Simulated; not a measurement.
Question: Ds, configuration [Rn] 5f14 6d9.5 7s0.5 (fractional occupations, a model configuration). All-electron calculation, Dirac Kohn-Sham, LDA (Slater exchange, Perdew-Wang correlation), spin-unpolarised, spherical densities, finite nucleus; open shells are shared between the two j in proportion to 2j + 1; Fermi nuclear charge, rms radius 6.05 fm (estimated from 0.836 A^(1/3) + 0.57 fm). Program: a radial shooting solver on a logarithmic mesh with Libxc functionals.

Spin-orbit splittings of the eigenvalues, e(l+1/2) - e(l-1/2), with zeta = 2 splitting/(2l+1) and mean radii in bohr:

| shell | occ. | splitting (eV) | zeta (eV) | <r> j=l-1/2 | <r> j=l+1/2 |
|---|---|---|---|---|---|
| 2p | 6 | 9774 | 6516 | 0.03254 | 0.04557 |
| 3p | 6 | 2352 | 1568 | 0.1021 | 0.1253 |
| 3d | 10 | 411.7 | 164.7 | 0.1069 | 0.1133 |
| 4p | 6 | 665.1 | 443.4 | 0.2324 | 0.2752 |
| 4d | 10 | 109.6 | 43.84 | 0.2668 | 0.2783 |
| 4f | 14 | 32.00 | 9.142 | 0.2577 | 0.2631 |
| 5p | 6 | 188.3 | 125.5 | 0.4787 | 0.5641 |
| 5d | 10 | 26.92 | 10.77 | 0.5996 | 0.6259 |
| 5f | 14 | 5.369 | 1.534 | 0.7452 | 0.7641 |
| 6p | 6 | ? | ? | 1.051 | 1.300 |
| 6d | 9.5 | 2.379 | 0.9514 | 1.854 | 2.056 |

Estimate the 6p splitting.

Answer: 36.64 eV (zeta = 24.43 eV).

Time and hardware: the run behind this took 0.22 s (wall time) on one thread (processor not recorded).
